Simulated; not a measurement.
Kinetic energies: the exact non-interacting value of the Kohn-Sham orbitals and orbital-free approximations, in hartree. Species: Hs+ [Rn] 5f14 6d5 7s2; Al+ [Ne] 3s2; Li [He] 2s1; Te+ [Kr] 4d10 5s2 5p3. Calculated with a radial shooting solver on a logarithmic mesh with Libxc functionals: non-relativistic Kohn-Sham, r2SCAN, spin-polarised, spherical densities, point nucleus; meta-GGA in the generalised Kohn-Sham scheme. Every spin shell is full or empty, so the densities are truly spherical. Functionals are evaluated on that one density, not self-consistently.

functional          Hs+      Al+       Li      Te+
exact           37553.0  241.741  7.43996  6611.61
Thomas-Fermi      35986   223.17   6.6897   6266.2
von Weizsacker    12017   156.71   7.2453   2713.9
TF + vW           48003   379.88   13.935   8980.1
TF + vW/5         38389   254.52   8.1388   6809.0
LC94              37572   242.15   7.4770   6616.8
APBEK             37576   242.48   7.4729   6620.2
Perdew 92         37324   240.62   7.4963   6568.3
Thakkar           37236   241.82   7.4963   6573.7
Pearson           37275   237.37   7.1481   6552.3
LKT               42900   322.18   11.751   7862.9
PG1               41710   307.35   11.194   7594.2
DePristo-Kress    37482   241.75   7.4353   6605.8
Ernzerhof         37388   242.34   7.7073   6585.7

Run times: 4 timed runs behind this needed 0.12 to 0.35 s of wall time each, on one thread (processor not recorded).
